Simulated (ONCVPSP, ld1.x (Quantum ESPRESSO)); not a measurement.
Hardness and transferability of assorted potentials

Generated with ld1.x 7.5 (TM, RRKJ, ultrasoft, PAW), atompaw 4.2 or ONCVPSP 4.0.1. The cutoff is in Ry: for ld1.x and atompaw files where the sum of valence levels is converged to 10 mRy in a Bessel basis, for ONCV files where the hardest occupied wave has 1 mHa per electron of residual kinetic energy. The error is the largest all-electron minus pseudo excitation energy over each file’s own four to seven test configurations (ionisations up to +4, promotions, holes and added fractions of an electron), all of which were solved. The labels leave out finer settings (local radius, basis sizes, second energies), which also bear on the numbers. Spin-polarised tests are not counted. The rows are a selection from randomly drawn settings: files with unsolved tests, undetermined cutoffs or missed reference levels are left out.

A true bound ghost makes a file unfit for plane-wave use even where its test errors are small: the radial tests pick states by their node count and pass the ghost by.

| element | potential | cutoff (Ry) | largest error (meV) | bound ghosts |
| --- | --- | --- | --- | --- |
| Cl | PAW, PBE, scalar-relativistic, rc 1.35/0.98 (sp), local smoothed, core correction yes, reference 3s2 3p3 | 55 | -43 | p |
| Fe | ONCV, PBE, fully relativistic, rc 1.20/0.95/0.95 (spd), local smoothed, core correction yes, reference 3s2 3p6 3d6.5 4s1.5, qcut 10.5/9.3/11, projectors 2/3/1 | 339 | +0.6 | none |
| Ni | ONCV, Wu-Cohen, scalar-relativistic, rc 1.45/1.10/1.10 (spd), local smoothed, core correction no, reference 3s2 3p6 3d8.5 4s1.5, qcut 8.9/13/14.7, projectors 3/3/3 | 163 | +1.9 | none |
| Rh | ONCV, LDA (Perdew-Zunger), scalar-relativistic, rc 1.95/1.80/1.90 (spd), local smoothed, core correction yes, reference 4p6 4d8 5p1, qcut 3.7/9.2/8.9, projectors 3/2/2 | 48 | -213 | s |
| Cs | ONCV, PBE, scalar-relativistic, rc 3.15/2.75/3.45 (spd), local smoothed, core correction no, reference 5s2 5p6 6s1, qcut 3.8/4.2/3.2, projectors 2/1/1 | 8 | -177 | none |
| Ta | TM, PBE, fully relativistic, rc 2.95/2.70/2.30 (spd), local s, core correction yes, reference 5d3 6s1.5 6p0.5 | 25 | -775 | none |
| Cf | ONCV, LDA (Perdew-Wang 92), scalar-relativistic, rc 2.00/1.80/2.15/1.20 (spdf), local smoothed, core correction yes, reference 5f10 6s2 6p6 7s2, qcut 6.5/5.2/4.6/12.1, projectors 2/2/3/2 | 128 | -77 | s |

(1) Fill in the row for Ta: PAW, PBE, scalar-relativistic, rc 2.65/3.65/2.75 (spd), local smoothed, core correction yes, reference 5d3 6s0 6p0.

(2) Fill in the row for Fr: ONCV, PBE, scalar-relativistic, rc 3.60/2.90/3.35 (spd), local smoothed, core correction yes, reference 6p6 7s0.5, qcut 1.9/4.7/2.8, projectors 2/2/2.

## Answers

(1) cutoff 12 Ry, largest error -175 meV, bound ghosts: none.

(2) cutoff 13 Ry, largest error -2.4 meV, bound ghosts: none.

Timing: 9 timed runs behind this needed 2.8 to 7.7 s of wall time each (median 4.5 s), on one thread (processor not recorded).
